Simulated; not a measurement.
`N[CH2][GaH][SiH3]` + `[BH2][Zn][SiH3]` → `[BH2][GaH][SiH3]` + `N[CH2][Zn][SiH3]`  (redistribution)

Calculated with an electronic-structure code (gas phase, PBE0-D4/def2-TZVP geometries, no zero-point term in ΔE). CBS: MP2 limit from def2 TZ/QZ plus the TZ coupled-cluster correction, frozen cores. DFT in def2-TZVPP. For Ga outer-core shells are correlated without core-valence functions, which leaves a few kJ/mol of doubt a bond. Scalar relativity is left out up to krypton. One conformer a species, not always the lowest.

```json
{"level": "PBE0-D4", "ΔE (kJ/mol)": "0.9"}
{"level": "CCSD/def2-TZVPP", "ΔE (kJ/mol)": "7.3"}
```

Q: What does CCSD(T)/CBS give? (Estimate.)

A: Computed: +5.6 kJ/mol. The listed levels differ from it by -4.7, 1.7 kJ/mol.

Largest T1 diagnostic among the species: 0.014.

In def2-TZVPP, CCSD(T) changes the Hartree–Fock value by −9.7 kJ/mol (the triples alone add −1.9 kJ/mol) and MP2 by −9.6 kJ/mol. The D4 term adds +3.3 kJ/mol with B3LYP and +1.9 kJ/mol with PBE0; it sums over pairs of atoms, weighted by their polarisabilities, and B3LYP, whose exchange is more repulsive, gets the larger term.

B3LYP here is the variant with VWN-RPA as its local correlation; programs differ in this.

Wall times of runs on species here (8 to 12 atoms): PBE0-D4/def2-TZVPP single point (4 runs), 3.4 to 4.3 s each; CCSD(T)/def2-TZVPP single point (2 runs), 91 s to 3.3 min each. They ran on 2 to 4 threads of various Arm Neoverse and Intel Xeon processors. The hosts were shared with other jobs. The program was a development build.
